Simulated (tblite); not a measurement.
Compound: C3H11NPSi (doublet state).
SMILES with atom numbers: `[CH3:1][CH2:2][CH2:3][N:4][SiH2:5][PH2:6]` (hydrogens: H7, H8, H9 on C1; H10, H11 on C2; H12, H13 on C3; H14, H15 on Si5; H16, H17 on P6)

The geometry is computed with GFN2-xTB (gas phase). This method treats the open shell by occupation alone, without spin polarisation.

Problem. What internal coordinates does the optimisation give?

Solution. 
```csv
bond,length (pm)
C1–C2,152.3
C2–C3,153.4
C3–N4,141.1
N4–Si5,164.9
Si5–P6,232.7
"C1–H7, C1–H8, C1–H9",108.8
"C2–H10, C2–H11",109.1
"C3–H12, C3–H13",110.1
Si5–H14,145.9
Si5–H15,147.1
"P6–H16, P6–H17",138.2
```

Bonds in one row agree within 1 pm and their mean is given. A selection of angles:
```csv
angle,degrees
C2–C1–H7,110.8
C2–C1–H8,109.7
H7–C1–H8,108.6
H7–C1–H9,108.4
C1–C2–C3,111.4
C1–C2–H10,109.5
C3–C2–H10,108.4
C3–C2–H11,109.1
H10–C2–H11,108.5
C2–C3–N4,111.0
C2–C3–H12,109.6
N4–C3–H12,113.0
N4–C3–H13,108.1
H12–C3–H13,106.2
C3–N4–Si5,137.1
N4–Si5–P6,101.3
N4–Si5–H14,108.0
N4–Si5–H15,128.4
P6–Si5–H14,102.2
P6–Si5–H15,99.6
H14–Si5–H15,112.7
Si5–P6–H16,97.0
H16–P6–H17,92.6
```

Dihedral angles: C1–C2–C3–N4 -69° (synclinal); C2–C3–N4–Si5 151° (antiperiplanar); C3–N4–Si5–P6 -90°. The mirror-image conformer, all signs reversed, is as good.

P6 (phosphorus bonded to Si and 2 H) is pyramidal (angles 97.4°, 97.0° and 92.6°, sum 287.0°, 0.82 Å off the plane of its three neighbours). Si5 (silicon bonded to N, P and 2 H) has angles from 99.6° to 128.4°. Of the pairs four or more bonds apart, N4···H8 is among the closest relative to their van der Waals radii: 2.70 Å, 98 % of the sum of Bondi's values.

Point group: C1 (no symmetry element, even within 0.4 Å). Its GFN2-xTB frequencies are all real (lowest 34 cm⁻¹). Torsions: C1–C2–C3–N4 -69°, C2–C3–N4–Si5 151°, C3–N4–Si5–P6 -90°, N4–Si5–P6–H -51° and 42°.

On one thread of an Arm Neoverse N1, on a shared host, this took 2.7 s. That covers the optimisation of the geometry.
